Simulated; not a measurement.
Reactions of C₃H₈BN, SMILES `NCC1BC1`.

Computed with an electronic-structure code on PBE0-D4/def2-TZVP structures; ΔE is electronic, products minus reactants. CCSD(T)/CBS is the MP2 limit (def2-TZVPP, def2-QZVPP) plus CCSD(T) − MP2 in def2-TZVPP, frozen cores. This one scheme is used for every species, atoms too. DFT in def2-TZVPP. B3LYP here is the variant with VWN-RPA as its local correlation; programs differ in this. Open shells (•) are unrestricted, without spin–orbit coupling. Spin–orbit coupling would lower the free atoms: a little for B, C. def2 core potentials past Kr. For I outer-core shells are correlated without core-valence functions, so the limit isn't a true one: a few kJ/mol of doubt a bond, and 10 to 20 or more in all where bonds break to atoms. One conformer a species, not always the lowest.

```json
{"reaction": "`NCC1BC1` + H₂ → `CC1BC1` + NH₃", "CCSD(T)/CBS(def2) (kJ/mol)": "-94"}
{"reaction": "`NCC1BC1` + HCl → `ClC1BC1` + CH₃NH₂", "CCSD(T)/CBS(def2) (kJ/mol)": "36"}
{"reaction": "`NCC1BC1` + `C=C` → `C=CCC1BC1` + NH₃", "CCSD(T)/CBS(def2) (kJ/mol)": "?"}
{"reaction": "`NCC1BC1` + HI → `IC1BC1` + CH₃NH₂", "CCSD(T)/CBS(def2) (kJ/mol)": "1"}
{"reaction": "`NCC1BC1` → B• + 3 C• + 8 H• + N•", "CCSD(T)/CBS(def2) (kJ/mol)": "4955"}
{"reaction": "`NCC1BC1` → `BNC(=C)C`", "CCSD(T)/CBS(def2) (kJ/mol)": "?"}
```

Task: Fill in the missing values. (Estimate.)

Result: the program gave: `NCC1BC1` + `C=C` → `C=CCC1BC1` + NH₃: -44.3 kJ/mol; `NCC1BC1` → `BNC(=C)C`: -224.7 kJ/mol.

Largest T1 diagnostic: 0.014, for B•.

Wall-clock times of runs on species here (2 to 15 atoms): PBE0-D4/def2-TZVPP single point (12 runs), 0.05 to 5 s each; PBE0-D4/def2-TZVP relaxation (12 runs), 0.15 to 55 s each; CCSD(T)/def2-TZVPP single point (12 runs), 0.1 s to 21 min each; MP2/def2-QZVPP single point (7 runs), 4.9 to 51 s each. They ran on 2 to 4 threads of various AMD EPYC, Arm Neoverse and Intel Xeon processors (where recorded). Some hosts were shared with other jobs. The program was a development build.
